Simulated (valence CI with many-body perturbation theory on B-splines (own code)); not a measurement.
**Valence orbitals of Ac⁴⁹⁺**

Calculated by relativistic CI+MBPT: four valence electrons over a frozen Dirac-Fock core [Kr], radial functions for each j: 7 s, 7 p, 8 d, 6 f, 4 g, 1 h, with the one-electron correlation potential Σ1 (screened to all orders), the two-electron term Σ2, the three-electron term Σ3, Breit, model QED; selected single and double excitations, second order for the rest, scaled by the run's own slope (own B-spline code, finite nucleus).

No measured spectrum was set against this ion. As an estimate, large intervals hold to a few tenths of a per cent, small ones and those within an open d or f shell to about a per cent. Excitations out of the core, of the other parity, are not computed and may begin above about 173 eV (a cautious bound); beyond it only levels of the ground parity were kept, without lifetimes.

These are the spectroscopic orbitals of the CI (the correlating ones are not listed), shaped by the core and the other valence electrons. h is the expectation value of the core's Dirac-Fock operator, without the valence repulsion; Σ1 is computed up to l = 3 at one energy for each symmetry, that of its lowest orbital but kept below the first core excitation, so for empty shells it is not the orbital's own correlation shift; Breit and QED include the response of the core.

| Orbital | h (hartree) | Σ1 (cm⁻¹) | Breit (cm⁻¹) | QED (cm⁻¹) | ⟨r⟩ (bohr) |
| --- | --- | --- | --- | --- | --- |
| 5s1/2 | -76.404 | -12561 | 11784 | 8937 | 0.5392 |
| 6s1/2 | -50.064 | -5064 | 6238 | 4816 | 0.8213 |
| 7s1/2 | -35.375 | -2659 | 3630 | 2864 | 1.165 |
| 5p1/2 | -73.811 | -12954 | 18091 | 812 | 0.5412 |
| 6p1/2 | -48.652 | -5364 | 9797 | 452 | 0.8281 |
| 7p1/2 | -34.522 | -2855 | 5744 | 273 | 1.177 |
| 5p3/2 | -69.736 | -10767 | 9658 | 1381 | 0.5752 |
| 6p3/2 | -46.464 | -4670 | 5349 | 773 | 0.8686 |
| 7p3/2 | -33.21 | -2537 | 3607 | 470 | 1.224 |
| 4d3/2 | -109.51 | -24941 | 18884 | -1484 | 0.3202 |
| 5d3/2 | -65.78 | -12297 | 8424 | -540 | 0.5690 |
| 6d3/2 | -44.304 | -5654 | 4583 | -282 | 0.8748 |
| 4d5/2 | -107.6 | -23664 | 11760 | -501 | 0.3272 |
| 5d5/2 | -64.917 | -11985 | 5337 | -117 | 0.5774 |
| 6d5/2 | -43.831 | -5478 | 2926 | -53.7 | 0.8849 |
| 4f5/2 | -98.064 | -49342 | 6386 | -1419 | 0.2969 |
| 5f5/2 | -60.795 | -12024 | 2933 | -536 | 0.5594 |
| 4f7/2 | -97.505 | -41933 | 1949 | -1012 | 0.2998 |
| 5f7/2 | -60.53 | -11448 | 1024 | -354 | 0.5626 |
| 5g7/2 | -57.464 |  | -57.0 | -263 | 0.5187 |
| 5g9/2 | -57.366 |  | -567 | -185 | 0.5203 |

Among the shells of the start configuration 4d4, Σ1 is largest in size for 4d3/2, where it is 0.10 % of h.

Lowest root of each symmetry, sizes in configuration state functions:

| J | Parity | Roots | Reference | Variational | Second order | Change by selected CI (cm⁻¹) | Change by second order (cm⁻¹) |
| --- | --- | --- | --- | --- | --- | --- | --- |
| 0 | even | 5 | 38 | 5906 | 15449 | -5969 | -1 |
| 1 | even | 4 | 76 | 11462 | 52496 | -4959 | -5 |
| 2 | even | 8 | 121 | 17983 | 78329 | -6218 | -8 |
| 3 | even | 6 | 120 | 18272 | 95721 | -6385 | -9 |
| 4 | even | 7 | 120 | 18453 | 99472 | -6081 | -7 |
| 5 | even | 2 | 86 | 13278 | 70991 | -5694 | -10 |
| 6 | even | 2 | 66 | 10641 | 58153 | -6051 | -8 |
| 0 | odd | 1 | 35 | 7679 | 23073 | -7739 | -7 |
| 1 | odd | 3 | 98 | 18154 | 66580 | -8549 | -6 |
| 2 | odd | 6 | 140 | 29743 | 106572 | -6728 | -4 |
| 3 | odd | 6 | 155 | 31543 | 137103 | -7415 | -5 |
| 4 | odd | 5 | 144 | 30006 | 123391 | -5621 | -4 |
| 5 | odd | 4 | 116 | 28322 | 94169 | -6034 | -10 |
| 6 | odd | 4 | 82 | 25888 | 42770 | -5491 | -7 |
| 7 | odd | 2 | 50 | 18306 | 55051 | -6054 | -9 |
| 8 | odd | 1 | 26 | 9476 | 24579 | -6084 | -9 |

Timing: the run behind this took 81 s (wall time) on one thread of Intel Xeon at 2.3 GHz. The host was shared, so the time is rough.
